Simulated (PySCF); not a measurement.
Method: B3LYP-D3(BJ)/def2-SVP (PySCF). Isolated molecules, 0 K electronic values unless said otherwise. B3LYP has the VWN-RPA correlation part, as in Gaussian. 

Reference species: C4H16Si6 with the pieces (SMILES) [SiH2]1C2[SiH2]C3[SiH2]C1[SiH2]C([SiH2]2)[SiH2]3 (neutral, multiplicity 1).

```
Property          Value
-------------  --------
HOMO           -7.99 eV
dipole moment    0.00 D
```

Changed species: C10H16 with the pieces (SMILES) C1C2CC3CC1CC(C2)C3.

Problem. Predict the effect on the HOMO and dipole moment.

Solution. the HOMO goes up by 0.37 eV, to -7.62 eV; the dipole moment is nearly the same.
